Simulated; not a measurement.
Results of a calculation; reference values are marked as such.
N5+, configuration [He].

Code: a radial shooting solver on a logarithmic mesh with Libxc functionals. Model: scalar-relativistic Kohn-Sham, LDA (Slater exchange, Perdew-Wang correlation), spin-polarised, spherical densities, finite nucleus; Fermi nuclear charge, rms radius 2.5582 fm.

Energy parts (eV):
| part | energy |
|---|---|
| total | -1207.123 |
| kinetic | 1205.113 |
| electron-nucleus | -2535.343 |
| Hartree | 224.413 |
| exchange-correlation | -101.306 |

Orbitals (lengths in bohr, moments of r in powers of bohr; r(90%) holds 90 % of the orbital's charge):
| orbital | occ. | eigenvalue (eV) | <1/r> | r(90%) | <r^4> |
|---|---|---|---|---|---|
| 1s | 2 | -507.6599 | 6.655 | 0.408 | 0.01272 |
| 2s | 0 | -102.7703 | 1.470 | 1.55 | 2.383 |
| 2p | 0 | -95.0520 | 1.419 | 1.44 | 1.777 |

The highest occupied level is 1s at -507.66 eV. The electron density at the nucleus is 200.6 e/bohr^3 (large components only). Summed over all electrons, <r^2> = 0.1404 bohr^2, which gives a Langevin (diamagnetic) susceptibility term of -0.111 x 10^-6 cm^3/mol.

Time and hardware: the run behind this took 0.37 s of wall time on one thread (processor not recorded).
